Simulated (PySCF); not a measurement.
Ranking problems on computed properties.

All species are isolated and taken at one optimised geometry, non-relativistic unless stated. Electronic properties by PySCF.

The conformers computed, where there is a choice (atom-mapped SMILES and torsion angles):
- `[CH2:1]=[C:2]([CH3:3])[C:4]1=[CH:5][CH:6]=[CH:7][C:8](=[O:9])[C:10]1=[O:11]`: C1–C2–C4–C5 156°
- `[CH3:1][c:2]1[cH:3][cH:4][cH:5][cH:6][c:7]1[P:8](=[O:9])([OH:10])[OH:11]`: C6–C7–P8–O9 4°, H–O10–P8–C7 -129°, H–O11–P8–C7 124°
- `[CH3:1][O:2][C:3](=[O:4])[c:5]1[o:6][c:7]([CH3:8])[c:9]([CH3:10])[p:11]1`: C1–O2–C3–O4 0°, O2–C3–C5–O6 180°
- `[CH3:1][C:2]#[C:3][C@H:4]([C:5]#[N:6])[C:7]([F:8])=[C:9]([F:10])[F:11]`: C3–C4–C7–F8 -131°
- `[F:1][C:2]([F:3])=[C:4]([F:5])[c:6]1[cH:7][cH:8][cH:9][cH:10][n:11]1`: C2–C4–C6–C7 180°
- `[CH3:1][O:2][C@@H:3]1[C@@H:4]([CH3:5])[Si@H:6]1[CH2:7][S:8][CH3:9]`: C1–O2–C3–C4 158°, C4–Si6–C7–S8 165°, Si6–C7–S8–C9 -66°

The conformers of `FC(F)[C@@H]1C[C@@H]2C=C[C@H]1C2` and `C=C([SiH2]N)N(C)CC[SiH3]` aren't listed.

Question: Rank by dipole moment, lowest first (PBE0/pcSseg-1 at GFN2-xTB geometries).
A. `C=C(C)C1=CC=CC(=O)C1=O`
B. `CC1=CC=CC=C1P(=O)(O)O`
C. `CC(C)C`
D. `COC(=O)c1oc(C)c(C)p1`

Answer: C (0.11 D), B (1.66 D), D (2.65 D), A (5.36 D).

Question: Rank by HOMO–LUMO gap, highest first (PBE0/pcSseg-1 at GFN2-xTB geometries).
A. `Cc1c(pc(o1)C(=O)OC)C`
B. `P(O)(O)(c1ccccc1C)=O`
C. `C=C([SiH2]N)N(C)CC[SiH3]`
D. `FC(F)[C@@H]1C[C@@H]2C=C[C@H]1C2`
E. `O=C1C=CC=C(C1=O)C(C)=C`
F. `CC#C[C@H](C#N)C(F)=C(F)F`
G. `CC(C)C`
H. `FC(F)=C(F)c1ccccn1`

Answer: G (10.58 eV), F (7.52 eV), D (7.34 eV), B (6.50 eV), C (6.09 eV), H (5.45 eV), A (5.01 eV), E (3.25 eV).

Question: Give the two extremes of that set in kcal/mol.

Answer: `C=C(C)C1=CC=CC(=O)C1=O`: 75 kcal/mol; `CC(C)C`: 244 kcal/mol.

Question: Rank by HOMO energy, highest first (PBE0/pcSseg-1 at GFN2-xTB geometries).
A. `CC#C[C@H](C#N)C(F)=C(F)F`
B. `FC(F)[C@@H]1C[C@@H]2C=C[C@H]1C2`
C. `CO[C@@H]1[C@@H](C)[Si@H]1CSC`
D. `CC(C)C`

Answer: C (-6.21 eV), B (-7.27 eV), A (-7.78 eV), D (-9.09 eV).

Question: By how much do the two ends of that ranking differ?

Answer: By 2.88 eV, between `CO[C@@H]1[C@@H](C)[Si@H]1CSC` and `CC(C)C`.

Time and hardware: 9 timed runs behind this (PBE0/pcSseg-1 NMR shielding; inputs of 14 to 25 atoms) needed 16 s to 3.6 min of wall time each (median 42 s), on one thread of various AMD EPYC and Intel Xeon processors (where recorded). Some hosts were shared with other jobs, which can slow a run.
